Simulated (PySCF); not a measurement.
# Spin-rotation constants: Cu(PH3)(CN) (N#[C][Cu]<-[PH3], CH3CuNP)

Cartesian coordinates in Å; atom numbers follow the order of the lines, from 1:
```xyz
7

Cu    0.003    0.017   -0.878
P    -0.004   -0.010    1.360
H    -0.907   -0.789    2.058
H    -0.219    1.142    2.092
H     1.110   -0.419    2.068
C     0.009    0.028   -2.774
N     0.008    0.031   -3.927
```

Level of theory: GIAO CAM-B3LYP/def2-SVP (def2-TZVP on Cu) magnetisability, rotational g tensor and spin-rotation constants, non-relativistic, gas phase (PySCF 2.14.0). Geometry: GFN2-xTB.

Task: Give the nuclear spin-rotation constants along the inertial axes (H = +C I·J) beside the isotropic shieldings.

Result: Rotational constants 119.1828, 1.4214, 1.4214 GHz. A star marks the isotopologue with that one atom substituted, in its own axes.
| atom | isotope | Caa (kHz) | Cbb (kHz) | Ccc (kHz) | mean (kHz) | σ (ppm) |
| --- | --- | --- | --- | --- | --- | --- |
| Cu1 | 63Cu | 13.576 | 3.557 | 3.557 | 6.897 | 1345.2 |
| P2 | 31P | 103.849 | 1.261 | 1.261 | 35.457 | 601.6 |
| H3 | 1H | -9.862 | -0.090 | -0.090 | -3.347 | 29.1 |
| H4 | 1H | -9.659 | -0.091 | -0.091 | -3.281 | 29.1 |
| H5 | 1H | -9.837 | -0.090 | -0.090 | -3.339 | 29.1 |
| N7 | 14N | 0.114 | 0.349 | 0.349 | 0.271 | -45.9 |
| C6 | 13C* | 0.026 | 0.615 | 0.615 | 0.419 | 71.8 |

Where two moments of inertia are equal or nearly so, the constants along those axes are given as their average.
For the geometry as given, no vibrational averaging.

Run time: the PySCF run behind this (7 atoms in its input) took 8.2 s of wall time on one thread of AMD EPYC 9R45, with a peak memory of 1.6 GiB. The host was shared, so the time is rough.
